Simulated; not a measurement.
The einsteinium anion Es-, configuration [Rn] 5f12 7s2.

Method: scalar-relativistic Kohn-Sham, PBE, spin-unpolarised, spherical densities, finite nucleus; Fermi nuclear charge, rms radius 5.85 fm (estimated from 0.836 A^(1/3) + 0.57 fm); hard spherical wall at 12 bohr; computed with a radial shooting solver on a logarithmic mesh with Libxc functionals.

Energy parts (eV):
| part | energy |
|---|---|
| total | -919595.47 |
| kinetic | 1117471.96 |
| electron-nucleus | -2362114.09 |
| Hartree | 339751.91 |
| exchange-correlation | -14705.25 |

Orbitals (lengths in bohr, moments of r in powers of bohr; <r^-3> diverges for s and p1/2; r(90%) holds 90 % of the orbital's charge):
1s: occ. 2; eigenvalue (eV) -138978.0; <r^4> 1.312e-07; r(90%) 0.0228
2s: occ. 2; eigenvalue (eV) -26738.48; <r^4> 0.00001728; r(90%) 0.0802
2p: occ. 6; eigenvalue (eV) -21593.51; <r^4> 0.00001707; <r^-3> 65330; r(90%) 0.0799
3s: occ. 2; eigenvalue (eV) -6898.715; <r^4> 0.0006077; r(90%) 0.195
3p: occ. 6; eigenvalue (eV) -5494.131; <r^4> 0.0007702; <r^-3> 16320; r(90%) 0.207
3d: occ. 10; eigenvalue (eV) -4409.060; <r^4> 0.0006015; <r^-3> 1686; r(90%) 0.195
4s: occ. 2; eigenvalue (eV) -1822.582; <r^4> 0.01183; r(90%) 0.406
4p: occ. 6; eigenvalue (eV) -1365.081; <r^4> 0.01709; <r^-3> 4459; r(90%) 0.446
4d: occ. 10; eigenvalue (eV) -951.7653; <r^4> 0.02103; <r^-3> 426.0; r(90%) 0.471
4f: occ. 14; eigenvalue (eV) -531.0899; <r^4> 0.02163; <r^-3> 97.99; r(90%) 0.476
5s: occ. 2; eigenvalue (eV) -408.7710; <r^4> 0.1946; r(90%) 0.814
5p: occ. 6; eigenvalue (eV) -262.6280; <r^4> 0.3299; <r^-3> 1140; r(90%) 0.930
5d: occ. 10; eigenvalue (eV) -122.0614; <r^4> 0.6440; <r^-3> 91.02; r(90%) 1.10
6s: occ. 2; eigenvalue (eV) -49.2035; <r^4> 4.999; r(90%) 1.83
6p: occ. 6; eigenvalue (eV) -16.4718; <r^4> 15.76; <r^-3> 158.6; r(90%) 2.44
7s: occ. 2; eigenvalue (eV) 1.0957; <r^4> 1104; r(90%) 7.38
5f: occ. 12; eigenvalue (eV) 4.2783; <r^4> 50.16; <r^-3> 9.752; r(90%) 2.15

The highest occupied level is 5f at 4.278 eV. Summed over all electrons, <r^2> = 120.8 bohr^2, which gives a Langevin (diamagnetic) susceptibility term of -95.7 x 10^-6 cm^3/mol. The pressure on the wall is 0.0600 GPa. The density falls to 0.001 e/bohr^3 at r = 5.51 bohr. The electron density at the nucleus is 1.256e+07 e/bohr^3 (large components only).

Empty levels of this run are not shown, since the potential may be unsettled where no density lies.

Run time: the calculation behind this took 0.4 s of wall time on one thread (processor not recorded).
